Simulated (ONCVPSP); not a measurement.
curium (Cm) ONCV: all-electron and pseudo phase curves

Cm, optimised norm-conserving Vanderbilt (ONCV), made with ONCVPSP 4.0.1 (PBE, scalar-relativistic). Core [Xe] 4f14 5d10 5f7, reference 6s2 6p6 6d1 7s1.75 7p0.25. Waves: 6s+7s: rc 2.45 bohr, ncon 3, nbas 7, qcut 4.8 1/bohr, 2 projectors; 6p+7p: rc 2.60 bohr, ncon 4, nbas 8, qcut 5.5 1/bohr, 2 projectors; 6d: rc 2.80 bohr, ncon 5, nbas 8, qcut 3 1/bohr, 2 projectors, debl 1.5 Ha. Local part: polynomial inside 2.30 bohr (lpopt 5, dvloc0 0 Ha). Core correction: Teter function, fcfact 3, rcfact 1.8.

The phase is arctan(r·R′/R) of the radial function R(r), unwrapped; energies in Ha, scanned from -4 to 5 Ha. A pole is an energy at which the radial function vanishes at the test radius. The pseudo phase is shifted by a multiple of π to meet the all-electron one at the reference energy, and phase errors are pseudo minus all-electron; the curves can meet again beyond the range given. Levels narrower than the energy grid can be missing from the lists of poles.

For each channel, where are the poles, and over which energies does the pseudopotential scatter like the atom?

```
channel  radius (bohr)  reference energy (Ha)  poles, all-electron      poles, pseudo  unbroken range about the reference energy with phases within 0.05 rad  phase error 1 Ha above the reference energy (rad)
      s           2.49                  -0.18          -1.99, 2.39  -1.99, 1.56, 3.96                                                              below 1.1                                             -0.033
      p           2.64                  -0.05          -0.77, 3.05        -0.77, 3.40                                                              below 3.9                                             +0.026
      d           2.84                  -0.09           0.48, 3.85         0.48, 3.78                                                              below 4.9                                             -0.000
```

Phases in the s channel:

```json
{"E (Ha)": "-3.98", "all-electron": "1.376", "pseudo": "1.374"}
{"E (Ha)": "-3.50", "all-electron": "1.351", "pseudo": "1.349"}
{"E (Ha)": "-3.02", "all-electron": "1.310", "pseudo": "1.307"}
{"E (Ha)": "-2.54", "all-electron": "1.198", "pseudo": "1.194"}
{"E (Ha)": "-2.06", "all-electron": "-1.431", "pseudo": "-1.431"}
{"E (Ha)": "-1.58", "all-electron": "-1.786", "pseudo": "-1.788"}
{"E (Ha)": "-1.10", "all-electron": "-1.914", "pseudo": "-1.917"}
{"E (Ha)": "-0.62", "all-electron": "-2.127", "pseudo": "-2.129"}
{"E (Ha)": "-0.14", "all-electron": "-2.777", "pseudo": "-2.777"}
{"E (Ha)": "0.34", "all-electron": "-3.979", "pseudo": "-3.997"}
{"E (Ha)": "0.82", "all-electron": "-4.407", "pseudo": "-4.440"}
{"E (Ha)": "1.30", "all-electron": "-4.562", "pseudo": "-4.624"}
{"E (Ha)": "1.78", "all-electron": "-4.644", "pseudo": "-4.821"}
{"E (Ha)": "2.26", "all-electron": "-4.700", "pseudo": "-7.243"}
{"E (Ha)": "2.74", "all-electron": "-4.746", "pseudo": "-7.704"}
{"E (Ha)": "3.22", "all-electron": "-4.795", "pseudo": "-7.787"}
{"E (Ha)": "3.70", "all-electron": "-4.856", "pseudo": "-7.833"}
{"E (Ha)": "4.18", "all-electron": "-4.963", "pseudo": "-7.870"}
{"E (Ha)": "4.66", "all-electron": "-5.258", "pseudo": "-7.905"}
```

Cost: the ONCVPSP run behind this took 4.9 s of wall time on one thread (processor not recorded).
